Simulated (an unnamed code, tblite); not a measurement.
Cost and result up the ladder for Au(CO)(vinyl) (C3H3AuO) (8 atoms). Charge 0, multiplicity 1. Geometry: B3LYP-D4/def2-SVP.

```xyz
8

Au   -1.080    0.256    0.301
C    -2.619    1.289    1.029
O    -3.490    1.883    1.444
C     0.489   -0.801   -0.444
C     1.768   -0.391   -0.479
H     0.278   -1.798   -0.857
H     2.090    0.584   -0.096
H     2.563   -1.021   -0.899
```

The unnamed code on 4 threads of Arm Neoverse V1 on a shared host; xTB runs through tblite. Times are rough, summed over both states, and most runs start from the orbitals of an earlier one. PBE-QIDH/def2-TZVP serves as the yardstick here, not as an exact answer. The other state is a triplet at its own geometry.

In the def2 sets Au takes a core potential; there is no spin–orbit coupling. The xTB rows come from tblite. LC-ωPBE has ω = 0.4 bohr⁻¹. Correlated methods freeze 4 core orbitals; core or outer-core shells of Au are correlated, in sets that lack core-valence functions.

Correlated methods converge slowly with the basis.

xTB has no spin-polarisation term.

```
                          level  functions  wall time  triplet − singlet (eV)  difference from PBE-QIDH/def2-TZVP (eV)                                   remarks
                       GFN2-xTB         28          –                    2.94                                     0.44                                         –
                       GFN1-xTB         31          –                    2.88                                     0.38                                         –
                   HF/def2-TZVP        182      3.7 s                    1.78                                    -0.72                                         –
               PBE-D4/def2-TZVP        182      4.3 s                    2.39                                    -0.11                                         –
              LC-ωPBE/def2-TZVP        182      5.5 s                    2.33                                    -0.18                                         –
PBE0-D4/def2-TZVP (with forces)        182      6.3 s                    2.36                                    -0.14                                         –
         CAM-B3LYP-D4/def2-TZVP        182      6.6 s                    2.47                                    -0.03                                         –
            r2SCAN-D4/def2-TZVP        182      9.7 s                    2.16                                    -0.34                                         –
             PBE-QIDH/def2-TZVP        182      9.9 s                    2.50                                     0.00  test for broken spin undecided (singlet)
              RPA@PBE/def2-TZVP        182       10 s                    2.69                                     0.19  test for broken spin undecided (singlet)
               B97M-V/def2-TZVP        182       20 s                    2.38                                    -0.12                                         –
```
